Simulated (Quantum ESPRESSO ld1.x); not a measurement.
Values are calculated unless marked as measured or tabulated.
Th3+, configuration [Xe] 4f14 5d10 5f1 6p6 7s2 (not the ground configuration). Level of theory: Dirac Kohn-Sham, relativistic LDA (MacDonald-Vosko exchange, VWN5 correlation), spin-unpolarised, spherical densities, point nucleus; open shells fill j = l - 1/2 first (ld1.x of Quantum ESPRESSO 7.5).

X-ray form factor f0, the Fourier transform of the density (f0(0) = 87):

sin(theta)/lambda (1/angstrom)  f0 (electrons)
0.05                                    85.815
0.1                                     82.752
0.15                                    78.810
0.2                                     74.738
0.25                                    70.821
0.3                                     67.102
0.4                                     60.273
0.5                                     54.297
0.6                                     49.105
0.8                                     40.702
1                                       34.374
1.25                                    28.260
1.5                                     23.433
2                                       17.128

Time and hardware: the calculation behind this needed 0.86 s of wall time on one thread (processor not recorded).
